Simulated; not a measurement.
AlClFH2N, SMILES `[NH2][Al]([F])[Cl]`. The species carries charge 0 and has multiplicity 1.

Cartesian coordinates in Å:
```
N -0.466 -0.766 0.443
Al 0.254 0.610 -0.354
F -0.706 1.759 -1.026
Cl 2.318 0.828 -0.470
H -1.457 -0.923 0.530
H 0.057 -1.508 0.877
```

Q: What are the harmonic wavenumbers in cm⁻¹ at PBE0-D4/def2-TZVP (finite differences of forces, unscaled)? (Best estimate.)

A: The calculation gave: 170, 210, 254, 372, 386, 494, 676, 821, 929, 1562, 3621, 3714.

Q: Is this a minimum?

A: Yes, all 12 modes are real.

Q: Give the ideal-gas thermochemistry at 298.15 K and 1 bar (rigid rotor, harmonic oscillator; point group Cs, symmetry number 1).

A: Zero-point energy 79.0 kJ/mol; H(298) − E = 96.2 kJ/mol; entropy 316.7 J/(mol·K), of which translation 166.0, rotation 110.6, vibration 40.2; G(298) − E = 1.8 kJ/mol.

Q: And at 400, 500, 600, 800 and 1000 K?

A: 
| T (K) | H − E (kJ/mol) | S (J/mol/K) | G − E (kJ/mol) |
| --- | --- | --- | --- |
| 400 | 105.1 | 342.4 | -31.8 |
| 500 | 114.6 | 363.5 | -67.2 |
| 600 | 124.6 | 381.7 | -104.4 |
| 800 | 145.6 | 412.0 | -183.9 |
| 1000 | 167.7 | 436.6 | -268.9 |

Q: Rotational constants (cm⁻¹)?

A: 0.2144, 0.1046, 0.07029.

Wall-clock times of runs on this molecule (6 atoms): PBE0-D4/def2-TZVP relaxation, 14 s; PBE0-D4/def2-TZVP vibrational analysis, 56 s. They ran on 2 threads (processor not recorded). The program was a development build.
